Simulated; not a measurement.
Reactions of boron trifluoride, BF₃.

Isolated molecules relaxed with PBE0-D4/def2-TZVP; ΔE leaves out vibrations. CCSD(T)/CBS adds triple-zeta CCSD(T) − MP2 to the extrapolated MP2 energy (def2 sets, frozen cores). Small cases extrapolate CCSD(T) itself. DFT in def2-TZVPP. No spin–orbit coupling; open shells (•) take unrestricted orbitals. Spin–orbit coupling would lower the free atoms: a little for B, F. def2 core potentials past Kr. Bonds to I, Se are less sure, by a few kJ/mol each and by 10 to 20 or more in all where they break to atoms, as the def2 sets lack core-valence functions. Scalar relativity is left out up to krypton. Each species was taken in one conformer, which may not be the lowest.

```
                                   reaction  CCSD(T)/CBS(def2) (kJ/mol)
`FB(F)F` + `N[SiH3]` → `FB(F)N[SiH3]` + H–F                          21
                   `FB(F)F` → `F[B]F`• + F•                         728
`FB(F)F` + `O[SiH3]` → `FB(F)O[SiH3]` + H–F                           4
                       `FB(F)F` → B• + 3 F•                           ?
            `FB(F)F` + H₂O → `OB(F)F` + H–F                           9
   `FB(F)F` + `C[SeH]` → `C[Se]B(F)F` + H–F                           ?
             `FB(F)F` + HI → `FB(F)I` + H–F                          88
       `FB(F)F` + H₂Se → `FB(F)[SeH]` + H–F                           ?
            `FB(F)F` + H₂S → `FB(F)S` + H–F                          78
            `FB(F)F` + NH₃ → `NB(F)F` + H–F                          24
```

**Question.** Fill in the missing values. (Best estimate.)

**Answer.** The program gave: `FB(F)F` → B• + 3 F•: +1963.0 kJ/mol; `FB(F)F` + `C[SeH]` → `C[Se]B(F)F` + H–F: +76.7 kJ/mol; `FB(F)F` + H₂Se → `FB(F)[SeH]` + H–F: +82.0 kJ/mol.

Largest T1 diagnostic: 0.015, for `F[B]F`•.

Extrapolated directly: `FB(F)F` → `F[B]F`• + F•; `FB(F)F` → B• + 3 F•; `FB(F)F` + H₂O → `OB(F)F` + H–F; `FB(F)F` + H₂S → `FB(F)S` + H–F.

Wall times of runs on species here (2 to 9 atoms): PBE0-D4/def2-TZVPP single point (19 runs), 0.15 to 7.5 s each on 2 to 4 threads; CCSD(T)/def2-TZVPP single point (19 runs), 0.25 s to 2.9 min each on 2 to 4 threads, plus one NVIDIA H100 GPU for 2 of the runs; PBE0-D4/def2-TZVP relaxation (19 runs), 0.6 s to 1.8 min each on 2 to 4 threads; PBE0-D4/def2-TZVP vibrational analysis (19 runs), 0.8 s to 2.7 min each on 2 to 4 threads. They ran on various AMD EPYC, Arm Neoverse and Intel Xeon processors (where recorded). Some hosts and some GPUs were shared, and the program was a development build.
